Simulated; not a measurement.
Question: Coherent X-ray form factor from a spherical all-electron density. Calculated with a radial shooting solver on a logarithmic mesh with Libxc functionals: Dirac Kohn-Sham, PBE, spin-unpolarised, spherical densities, finite nucleus; Fermi nuclear charge, rms radius of each element as measured or else 0.836 A^(1/3) + 0.57 fm.

sin(theta)/lambda (1/angstrom)  f0 (electrons)
0.05                                    81.734
0.1                                     80.947
0.15                                    79.671
0.2                                     77.958
0.25                                    75.873
0.3                                     73.491
0.4                                     68.149
0.5                                     62.527
0.6                                     57.087
0.8                                     47.736
1                                       40.674
1.25                                    34.166
1.5                                     29.115
2                                       21.462

The species is in the configuration that NIST lists as its ground one. Which atom or ion scatters so?

Answer: The lawrencium ion Lr21+, [Hg] 5f2. Extrapolating in s^2 from the first two rows gives f0(0) = 82.0, near the electron count 82; among species with that count, the fall with angle is slower the higher Z, and the table is that of Z = 103; from so few rows the species is fixed only to a neighbour or two.

Timing: the calculation behind this needed 0.19 s of wall time on one thread (processor not recorded).
